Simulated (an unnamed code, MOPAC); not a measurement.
Molecule: SnI, charge 0, multiplicity 2. SMILES: [Sn][I]
Geometry from a B3LYP-D3(BJ)/def2-TZVP (unnamed code) optimisation:
```xyz
2

Sn     0.0000     0.0000    -1.4135
I      0.0000     0.0000     1.3335
```
Charge 0, spin multiplicity 2.

Unscaled harmonic wavenumbers (cm⁻¹) in rising order, each level at its own minimum reached from this structure; the order of modes can differ between levels, and a negative number is imaginary. B3LYP-D3(BJ)/def2-TZVP (unnamed code): 188.

AM1 (MOPAC): 210. Zero-point energy 0.3 against 0.3 kcal/mol.

HF/LANL2DZ (unnamed code): 169. Zero-point energy 0.2 against 0.3 kcal/mol.
